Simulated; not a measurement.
All-electron atom: U LXXXIV in [He] 2s2 2p5 (the NIST ground configuration).

Calculated with a radial shooting solver on a logarithmic mesh with Libxc functionals: scalar-relativistic Kohn-Sham, PBE, spin-unpolarised, spherical densities, point nucleus.

Energy parts (eV):
| part | energy |
|---|---|
| total | -466456.98 |
| kinetic | 586676.72 |
| electron-nucleus | -1072809.60 |
| Hartree | 24194.86 |
| exchange-correlation | -4518.96 |

Orbitals (lengths in bohr, moments of r in powers of bohr; <r^-3> diverges for s and p1/2; r(90%) holds 90 % of the orbital's charge):
1s: occ. 2; eigenvalue (eV) -125242.3; <1/r> 123.2; r(90%) 0.0252; <r> 0.01362
2s: occ. 2; eigenvalue (eV) -30174.30; <1/r> 29.53; r(90%) 0.0877; <r> 0.05631
2p: occ. 5; eigenvalue (eV) -26545.33; <1/r> 24.61; r(90%) 0.0850; <r> 0.05218; <r^-3> 49730
3s: occ. 0; eigenvalue (eV) -12526.20; <1/r> 11.93; r(90%) 0.197; <r> 0.1352
3p: occ. 0; eigenvalue (eV) -11471.88; <1/r> 10.52; r(90%) 0.201; <r> 0.1357; <r^-3> 15000

The highest occupied level is 2p at -26545 eV. The density falls to 0.001 e/bohr^3 at r = 0.25 bohr.

The calculation behind this needed 0.06 s of wall time on one thread (processor not recorded).
